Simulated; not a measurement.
C2Cl2F6Ge (`F[C](F)(F)[Ge]([Cl])([Cl])[C](F)(F)F`) at its PBE0-D4/def2-TZVP geometry, where that method's forces vanish. Charge 0, multiplicity 1.

```xyz
11

F    -0.5389   -1.7098   -1.4760
C    -1.1558   -0.5832   -1.1108
F    -2.1256   -0.9045   -0.2509
F    -1.7212   -0.0508   -2.1929
Ge    0.1491    0.6952   -0.2616
Cl    1.6670    1.1451   -1.6686
Cl   -0.8972    2.4430    0.3180
C     1.0066   -0.1123    1.3727
F     1.8678    0.7333    1.9359
F     1.6680   -1.2274    1.0531
F     0.0804   -0.4285    2.2811
```

Task: What forces (eV/Å) does B3LYP-D4/def2-TZVPP give on these atoms in the Gaussian-basis code of the program? (Best estimate.)

Result: Computed: 
```
F1   0.213 -0.380 -0.122
C2   0.178  0.168  0.120
F3  -0.327 -0.106  0.295
F4  -0.188  0.186 -0.366
Ge5 -0.024 -0.114  0.043
Cl6  0.241  0.064 -0.222
Cl7 -0.170  0.272  0.096
C8  -0.120  0.103 -0.223
F9   0.291  0.292  0.187
F10  0.224 -0.378 -0.113
F11 -0.318 -0.106  0.306
```

B3LYP here is the variant with VWN-RPA as its local correlation; programs differ in this.

Wall times of runs on this molecule (11 atoms): PBE0-D4/def2-TZVPP single point, 2.2 s; PBE0-D4/def2-TZVP vibrational analysis, 80 s. They ran on one NVIDIA H100 GPU, with 4 threads of AMD EPYC 7R13. The hosts and some GPUs were shared, and the program was a development build.
